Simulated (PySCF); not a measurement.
Choosing a molecule for a target property.

Each SMILES stands for a single optimised conformer of the isolated species, non-relativistic unless stated; the electronic structure was computed with PySCF and density fitting.

Dipoles, sizes and rotational constants follow the conformer. The torsions of the flexible species, by atom-mapped SMILES:
- `[CH2:1]=[CH:2]/[C:3]([CH3:4])=[C:5](\[Cl:6])[S:7][SiH3:8]`: C1–C2–C3–C4 0°, C3–C5–S7–Si8 178°
- `[CH:1]#[C:2][CH2:3][S:4][Si@H:5]([Cl:6])[CH2:7][CH3:8]`: C2–C3–S4–Si5 -64°, C3–S4–Si5–Cl6 -49°, S4–Si5–C7–C8 175°
- `[CH2:1]=[C:2]([Cl:3])[C@@H:4]1[CH2:5][C@H:6]1[S:7][SiH3:8]`: C1–C2–C4–C5 -147°, C5–C6–S7–Si8 -81°
- `[CH:1]#[C:2][C:3](=[C:4]=[S:5])[SiH2:6][CH:7]=[O:8]`: C2–C3–Si6–C7 -26°, C3–Si6–C7–O8 -171°
- `[SiH3:1][NH:2][CH2:3][SiH2:4][SiH3:5]`: Si1–N2–C3–Si4 -148°, N2–C3–Si4–Si5 54°
- `[CH3:1][Si@:2]([OH:3])([SiH3:4])[C:5]#[N:6]`: H–O3–Si2–C1 170°
- `[CH3:1][Si@@H:2]([SiH3:3])[SiH2:4][NH2:5]`: C1–Si2–Si4–N5 57°, H–N5–Si4–Si2 -176°, H–N5–Si4–Si2 46°
- `[CH3:1][SiH2:2][SiH2:3][NH:4][SiH3:5]`: C1–Si2–Si3–N4 164°, Si2–Si3–N4–Si5 47°

(1) Wanted: HOMO–LUMO gap below 8.9 eV (CAM-B3LYP/def2-SVPD) and electronic spatial extent ⟨r²⟩ about the centre of nuclear charge above 1940 bohr² (CAM-B3LYP/def2-SVPD), at GFN2-xTB geometries. Which candidate meets both?
A. `C=C/C(C)=C(\Cl)S[SiH3]`
B. `C#CC(=C=S)[SiH2]C=O`
C. `C[Si@@H]([SiH3])[SiH2]N`
D. `C[Si@](O)([SiH3])C#N`
E. `C#CCS[Si@H](Cl)CC`
F. `N(C[SiH2][SiH3])[SiH3]`
G. `C=C(Cl)[C@@H]1C[C@H]1S[SiH3]`

(2) Wanted: dipole moment above 1 D (CAM-B3LYP/def2-SVPD) and static isotropic polarisability below 90 au (CAM-B3LYP/def2-SVPD), at GFN2-xTB geometries. Which candidate meets both?
A. `C[Si@@H]([SiH3])[SiH2]N`
B. `C[Si@](O)([SiH3])C#N`
C. `C=C/C(C)=C(\Cl)S[SiH3]`
D. `C#CCS[Si@@H](CC)Cl`
E. `C[SiH2][SiH2]N[SiH3]`

(3) Wanted: smallest rotational constant below 0.8 GHz (GFN2-xTB) and lowest triplet excitation (Tamm–Dancoff) below 3.5 eV (TDA CAM-B3LYP/def2-SVPD), at GFN2-xTB geometries. Which candidate meets both?
A. `C(=C(/C=C)C)(/Cl)S[SiH3]`
B. `C=C(Cl)[C@@H]1C[C@H]1S[SiH3]`
C. `C#CCS[Si@H](Cl)CC`
D. `C[Si@](O)([SiH3])C#N`
E. `C[Si@@H]([SiH3])[SiH2]N`
F. `[SiH3]NC[SiH2][SiH3]`

(4) Wanted: HOMO energy above -7.6 eV (CAM-B3LYP/def2-SVPD) and lowest singlet excitation below 5 eV (TDDFT CAM-B3LYP/def2-SVPD), at GFN2-xTB geometries. Which candidate meets both?
A. `C[Si@@H]([SiH3])[SiH2]N`
B. `C[Si@](O)([SiH3])C#N`
C. `C=C/C(C)=C(\Cl)S[SiH3]`
D. `N(C[SiH2][SiH3])[SiH3]`
E. `C#CC(=C=S)[SiH2]C=O`
F. `C=C(Cl)[C@@H]1C[C@H]1S[SiH3]`
G. `C#CCS[Si@H](Cl)CC`

Answers

(1) A. Computed values:
```
                     species  HOMO–LUMO gap  electronic spatial extent ⟨r²⟩ about the centre of nuclear charge
         C#CC(=C=S)[SiH2]C=O        6.35 eV                                                         1751 bohr²
      C=C/C(C)=C(\Cl)S[SiH3]        7.21 eV                                                         1974 bohr²
      N(C[SiH2][SiH3])[SiH3]        8.82 eV                                                         1346 bohr²
C=C(Cl)[C@@H]1C[C@H]1S[SiH3]        8.94 eV                                                         2229 bohr²
           C#CCS[Si@H](Cl)CC        9.14 eV                                                         1905 bohr²
     C[Si@@H]([SiH3])[SiH2]N        9.27 eV                                                         1274 bohr²
        C[Si@](O)([SiH3])C#N        9.82 eV                                                         1012 bohr²
```

(2) B. Computed values:
```
                species  dipole moment  static isotropic polarisability
 C=C/C(C)=C(\Cl)S[SiH3]         0.14 D                         132.8 au
   C[SiH2][SiH2]N[SiH3]         0.66 D                         101.7 au
     C#CCS[Si@@H](CC)Cl         0.82 D                         116.0 au
C[Si@@H]([SiH3])[SiH2]N         1.39 D                         107.8 au
   C[Si@](O)([SiH3])C#N         3.43 D                          84.9 au
```

(3) A. Computed values:
| species | smallest rotational constant | lowest triplet excitation (Tamm–Dancoff) |
| --- | --- | --- |
| C=C(Cl)[C@@H]1C[C@H]1S[SiH3] | 0.492 GHz | 4.07 eV |
| C(=C(/C=C)C)(/Cl)S[SiH3] | 0.560 GHz | 2.84 eV |
| C#CCS[Si@H](Cl)CC | 0.647 GHz | 4.90 eV |
| [SiH3]NC[SiH2][SiH3] | 0.887 GHz | 5.33 eV |
| C[Si@@H]([SiH3])[SiH2]N | 0.968 GHz | 5.54 eV |
| C[Si@](O)([SiH3])C#N | 1.355 GHz | 5.80 eV |

(4) C. Computed values:
| species | HOMO energy | lowest singlet excitation |
| --- | --- | --- |
| C[Si@](O)([SiH3])C#N | -9.84 eV | 6.40 eV |
| C[Si@@H]([SiH3])[SiH2]N | -8.70 eV | 5.94 eV |
| C#CCS[Si@H](Cl)CC | -8.46 eV | 5.43 eV |
| C=C(Cl)[C@@H]1C[C@H]1S[SiH3] | -8.21 eV | 5.74 eV |
| N(C[SiH2][SiH3])[SiH3] | -8.05 eV | 5.59 eV |
| C#CC(=C=S)[SiH2]C=O | -7.90 eV | 2.50 eV |
| C=C/C(C)=C(\Cl)S[SiH3] | -7.30 eV | 4.84 eV |

Cost: 8 timed runs behind this (TDDFT CAM-B3LYP/def2-SVPD; inputs of 12 to 17 atoms) took 36 s to 2.5 min of wall time each (median 83 s), on one thread of various Arm Neoverse processors. The hosts were shared with other jobs.
